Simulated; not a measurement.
## Nudged elastic band run: CH₃ClF₂OSSi

input.yaml

```yaml
crystal:
  periodic: [false, false, false]
  atoms:
    - { symbol: O, position_ang: [0.974864, -1.762821, 0.009399] }
    - { symbol: Si, position_ang: [-0.183539, -0.519402, 0.189041] }
    - { symbol: F, position_ang: [-1.717809, -0.984957, -0.394273] }
    - { symbol: S, position_ang: [-0.341751, 0.038977, 2.33465] }
    - { symbol: C, position_ang: [0.497373, 0.874926, -0.960878] }
    - { symbol: F, position_ang: [0.404595, 0.461475, -2.313195] }
    - { symbol: Cl, position_ang: [-0.535399, 2.439363, -0.721013] }
    - { symbol: H, position_ang: [0.878628, -2.664191, 0.382697] }
    - { symbol: H, position_ang: [-1.427795, 0.896786, 2.218737] }
    - { symbol: H, position_ang: [1.533834, 1.168545, -0.742164] }
basis:
  gaussian: { orbitals: "6-31G" }
hamiltonian:
  xc: pbe
neb:
  order_check: false
  images: 8
  f_tol: 0.05
  max_iterations: 27
  initial_path: idpp
  climbing: false
  final_atoms:
    - { symbol: O, position_ang: [0.45311102, -1.7808388, -0.35617406] }
    - { symbol: Si, position_ang: [-0.26163171, -0.33670194, 0.2010503] }
    - { symbol: F, position_ang: [-1.96693294, -0.39010757, 0.06982991] }
    - { symbol: S, position_ang: [0.19280751, 0.17515112, 2.32922658] }
    - { symbol: C, position_ang: [0.40194554, 1.0515844, -0.95445338] }
    - { symbol: F, position_ang: [1.78867914, 1.21888796, -0.66742395] }
    - { symbol: Cl, position_ang: [0.18346135, 0.59204581, -2.75676167] }
    - { symbol: H, position_ang: [0.50416154, -2.60091857, 0.17916738] }
    - { symbol: H, position_ang: [-1.10869497, -2.648e-05, 2.788357] }
    - { symbol: H, position_ang: [-0.10390548, 2.01962507, -0.82981711] }
```

Launched with:

```bash
$ dft run input.yaml --threads 1 --pin off --max-ram 2048MiB --backend cpu --events-out ev --progress --plain --runs-dir out
```

Output, in part (warnings, iteration lines, the closing report on the highest movable image, with atoms numbered from 0):

```
NEB end point (image 0): max|allowed force component| = 1.335e-2 eV/Å (the criterion of neb.relax_end_points is 1.000e-2)
NEB end point (image 9): max|allowed force component| = 1.240e-2 eV/Å (the criterion of neb.relax_end_points is 1.000e-2)
NEB iter   1: max|band force component| = 1.872e0 eV/Å  barrier→ = 0.4207 eV  barrier← = 0.3920 eV  Δτ_max = 0.1702 Å  (286 SCF iters)
NEB iter   2: max|band force component| = 4.657e-1 eV/Å  barrier→ = 0.1649 eV  barrier← = 0.1363 eV  Δτ_max = 0.0853 Å  (253 SCF iters)
NEB iter   3: max|band force component| = 3.637e-1 eV/Å  barrier→ = 0.1274 eV  barrier← = 0.0987 eV  Δτ_max = 0.0220 Å  (230 SCF iters)
NEB iter   4: max|band force component| = 2.348e-1 eV/Å  barrier→ = 0.1200 eV  barrier← = 0.0913 eV  Δτ_max = 0.0177 Å  (224 SCF iters)
NEB iter   5: max|band force component| = 6.179e-2 eV/Å  barrier→ = 0.1181 eV  barrier← = 0.0894 eV  Δτ_max = 0.0077 Å  (221 SCF iters)
NEB iter   6: max|band force component| = 2.957e-2 eV/Å  barrier→ = 0.1178 eV  barrier← = 0.0891 eV  Δτ_max = 0.0000 Å  (418 SCF iters)
Total energy: -39776.89899482 eV, -1461.7740763092 hartree
Atom 0 at     0.286529    -1.847136    -0.542426 Å, force     0.020280    -0.011595    -0.026173 eV/Å
Atom 1 at    -0.259015    -0.401206     0.175652 Å, force     0.008089     0.013915     0.015178 eV/Å
Atom 2 at    -1.957513    -0.253449     0.110623 Å, force    -0.015482     0.002393     0.003503 eV/Å
Atom 3 at     0.276431    -0.258487     2.348391 Å, force     0.004271     0.012060    -0.007713 eV/Å
Atom 4 at     0.602323     1.004929    -0.857380 Å, force    -0.029927    -0.000823     0.015257 eV/Å
Atom 5 at     1.561239     0.448440    -1.732932 Å, force     0.022297    -0.005132    -0.000796 eV/Å
Atom 6 at    -0.678418     1.956607    -1.858282 Å, force    -0.001651    -0.004264    -0.006801 eV/Å
Atom 7 at     0.098077    -2.739586    -0.182449 Å, force    -0.016961     0.002279     0.008079 eV/Å
Atom 8 at    -0.935818     0.279122     2.763972 Å, force     0.000268    -0.011921     0.000804 eV/Å
Atom 9 at     1.089165     1.759467    -0.222168 Å, force     0.008817     0.003088    -0.001339 eV/Å
Dipole moment:    -0.003897    -0.150252     0.487484 e Å
```

It converged. No image climbed, so the highest image needn't sit at the top of the path. Limits of this set-up: no polarisation functions.

Final band (atoms are numbered from 1 in the order of the input):

```json
{"image": "0", "path coordinate (Å)": "0.00", "energy (eV)": "0.000", "dihedral F3–Si2–C5–F6 (°)": "-51"}
{"image": "1", "path coordinate (Å)": "0.56", "energy (eV)": "0.014", "dihedral F3–Si2–C5–F6 (°)": "-66"}
{"image": "2", "path coordinate (Å)": "1.11", "energy (eV)": "0.048", "dihedral F3–Si2–C5–F6 (°)": "-82"}
{"image": "3", "path coordinate (Å)": "1.67", "energy (eV)": "0.086", "dihedral F3–Si2–C5–F6 (°)": "-98"}
{"image": "4", "path coordinate (Å)": "2.23", "energy (eV)": "0.113", "dihedral F3–Si2–C5–F6 (°)": "-114"}
{"image": "5", "path coordinate (Å)": "2.78", "energy (eV)": "0.118", "dihedral F3–Si2–C5–F6 (°)": "-130"}
{"image": "6", "path coordinate (Å)": "3.34", "energy (eV)": "0.099", "dihedral F3–Si2–C5–F6 (°)": "-146"}
{"image": "7", "path coordinate (Å)": "3.89", "energy (eV)": "0.067", "dihedral F3–Si2–C5–F6 (°)": "-161"}
{"image": "8", "path coordinate (Å)": "4.45", "energy (eV)": "0.039", "dihedral F3–Si2–C5–F6 (°)": "-176"}
{"image": "9", "path coordinate (Å)": "5.01", "energy (eV)": "0.029", "dihedral F3–Si2–C5–F6 (°)": "171"}
```

Time of the run: 4.6 min on 1 thread of Arm Neoverse V1, with other jobs on the host, peak memory 0.14 GiB.
